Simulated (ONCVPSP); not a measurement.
# Pu (Z = 94) ONCV: all-electron and pseudo phase curves

```json
{
  "Element": "Pu (Z = 94)",
  "Generator": "ONCVPSP 4.0.1",
  "Type": "optimised norm-conserving Vanderbilt (ONCV)",
  "Functional": "PBEsol",
  "Relativity": "scalar-relativistic",
  "Frozen core": "[Xe] 4f14",
  "Valence charge": "26",
  "Reference configuration": "5d10 5f6 6s2 6p6 7s1.75 7p0.25",
  "Partial waves": "6s+7s: rc 2.30 bohr, ncon 4, nbas 9, qcut 5.7 1/bohr, 2 projectors; 6p+7p: rc 3.00 bohr, ncon 4, nbas 8, qcut 5.1 1/bohr, 2 projectors; 5d: rc 1.10 bohr, ncon 4, nbas 7, qcut 16.5 1/bohr, 1 projector; 5f: rc 1.55 bohr, ncon 5, nbas 10, qcut 12.1 1/bohr, 2 projectors, debl 3.9 Ha",
  "Local potential": "polynomial inside 0.85 bohr (lpopt 5, dvloc0 0 Ha)",
  "Core correction": "polynomial model core, fcfact 0.35"
}
```

The phase is arctan(r·R′/R) of the radial function R(r), unwrapped; energies in Ha, scanned from -5 to 5 Ha. A pole is an energy at which the radial function vanishes at the test radius. The pseudo phase is shifted by a multiple of π to meet the all-electron one at the reference energy, and phase errors are pseudo minus all-electron; the curves can meet again beyond the range given. Levels narrower than the energy grid can be missing from the lists of poles.

Problem. For each channel, where are the poles, and over which energies does the pseudopotential scatter like the atom?

Solution.

```json
{"channel": "s", "radius (bohr)": "2.34", "reference energy (Ha)": "-0.15", "poles, all-electron": "-1.61, 3.45", "poles, pseudo": "-1.61, 2.11, 3.69", "unbroken range about the reference energy with phases within 0.05 rad": "below 2.0", "phase error 1 Ha above the reference energy (rad)": "-0.008"}
{"channel": "p", "radius (bohr)": "3.04", "reference energy (Ha)": "-0.04", "poles, all-electron": "-0.74, 2.02", "poles, pseudo": "-0.74, 1.96, 4.05", "unbroken range about the reference energy with phases within 0.05 rad": "below 2.6", "phase error 1 Ha above the reference energy (rad)": "-0.003"}
{"channel": "d", "radius (bohr)": "1.12", "reference energy (Ha)": "-3.91", "poles, all-electron": "-1.50", "poles, pseudo": "-1.55", "unbroken range about the reference energy with phases within 0.05 rad": "below 2.7", "phase error 1 Ha above the reference energy (rad)": "-0.001"}
{"channel": "f", "radius (bohr)": "1.57", "reference energy (Ha)": "-0.09", "poles, all-electron": "0.98", "poles, pseudo": "0.98", "unbroken range about the reference energy with phases within 0.05 rad": "the whole range", "phase error 1 Ha above the reference energy (rad)": "+0.000"}
```

Note: ghosts flagged at negative energy: s at -613.0 eV, p at -301.2 eV; GHOST(+) flagged for s at 56.0 eV. A true bound ghost makes a file unfit for plane-wave use.

Phases in the s channel:

| E (Ha) | all-electron | pseudo |
| --- | --- | --- |
| -4.96 | 1.389 | 1.389 |
| -4.72 | 1.382 | 1.382 |
| -4.48 | 1.373 | 1.373 |
| -4.24 | 1.364 | 1.364 |
| -4.00 | 1.352 | 1.352 |
| -3.76 | 1.338 | 1.338 |
| -3.52 | 1.321 | 1.321 |
| -3.28 | 1.299 | 1.299 |
| -3.04 | 1.268 | 1.268 |
| -2.80 | 1.222 | 1.222 |
| -2.56 | 1.141 | 1.140 |
| -2.32 | 0.941 | 0.941 |
| -2.08 | -0.015 | -0.016 |
| -1.84 | -1.315 | -1.315 |
| -1.60 | -1.580 | -1.580 |
| -1.36 | -1.688 | -1.688 |
| -1.12 | -1.760 | -1.760 |
| -0.88 | -1.824 | -1.824 |
| -0.64 | -1.894 | -1.895 |
| -0.40 | -1.984 | -1.984 |
| -0.16 | -2.115 | -2.115 |
| 0.08 | -2.333 | -2.333 |
| 0.32 | -2.733 | -2.735 |
| 0.56 | -3.350 | -3.356 |
| 0.80 | -3.879 | -3.887 |
| 1.04 | -4.176 | -4.185 |
| 1.28 | -4.340 | -4.351 |
| 1.52 | -4.441 | -4.455 |
| 1.76 | -4.509 | -4.532 |
| 2.00 | -4.558 | -4.613 |
| 2.24 | -4.596 | -7.520 |
| 2.48 | -4.626 | -7.725 |
| 2.72 | -4.651 | -7.767 |
| 2.96 | -4.673 | -7.795 |
| 3.20 | -4.693 | -7.817 |
| 3.44 | -4.711 | -7.836 |
| 3.68 | -4.729 | -7.854 |
| 3.92 | -4.746 | -7.870 |
| 4.16 | -4.764 | -7.887 |
| 4.40 | -4.782 | -7.903 |
| 4.64 | -4.803 | -7.921 |
| 4.88 | -4.827 | -7.940 |

The phases are scanned on a grid, which can step over a narrow ghost, so a range of agreement may be shorter than given.

Time and hardware: the ONCVPSP run behind this needed 8.3 s of wall time on one thread (processor not recorded).
